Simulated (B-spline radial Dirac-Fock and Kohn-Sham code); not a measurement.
The Ne-like isoelectronic sequence (10 electrons), Z = 88 to 98

These are calculated numbers from a radial finite-basis atomic code; the model is relaxed Dirac-Fock hole states (ΔSCF) with Breit and QED corrections and a finite nucleus. Binding energies in eV, tabulated ground configurations ([He] 2s2 2p6 throughout). No correlation.

| ion | 1s | 2s | 2p1/2 | outermost level | NIST ionisation energy |
| --- | --- | --- | --- | --- | --- |
| Ra⁷⁸⁺ | 111902.2 | 26683.0 | 26048.1 | 22901.1 (2p3/2) | 22900 ± 120 |
| Ac⁷⁹⁺ | 114911.5 | 27451.2 | 26803.7 | 23478.9 (2p3/2) | 23480 ± 140 |
| Th⁸⁰⁺ | 117972.6 | 28234.9 | 27575.5 | 24064.2 (2p3/2) | 24060 ± 150 |
| Pa⁸¹⁺ | 121100.9 | 29036.9 | 28364.4 | 24657.2 (2p3/2) | 24660 ± 160 |
| U⁸²⁺ | 124278.9 | 29854.4 | 29170.4 | 25258.0 (2p3/2) | 25260 ± 170 |
| Np⁸³⁺ | 127531.9 | 30692.1 | 29994.3 | 25866.4 (2p3/2) | 25870 ± 190 |
| Pu⁸⁴⁺ | ? | ? | ? | ? | ? |
| Am⁸⁵⁺ | 134209.2 | 32419.4 | 31697.5 | 27106.4 (2p3/2) | 27110 ± 220 |
| Cm⁸⁶⁺ | 137657.6 | 33313.9 | 32578.1 | 27738.1 (2p3/2) | 27740 ± 240 |
| Bk⁸⁷⁺ | 141168.8 | 34227.4 | 33478.6 | 28377.5 (2p3/2) | 28380 ± 250 |
| Cf⁸⁸⁺ | 144748.1 | 35161.2 | 34399.8 | 29024.8 (2p3/2) | 29000 ± 300 |

Q: Fill in the row of Pu⁸⁴⁺.

A: 1s 130834.3, 2s 31545.7, 2p1/2 30836.4, outermost 26482.5 (2p3/2), NIST 26480 ± 200 eV.

NIST's values are for the lowest levels; a dash marks a value that is missing or belongs to another shell. Their kind here: theoretical.
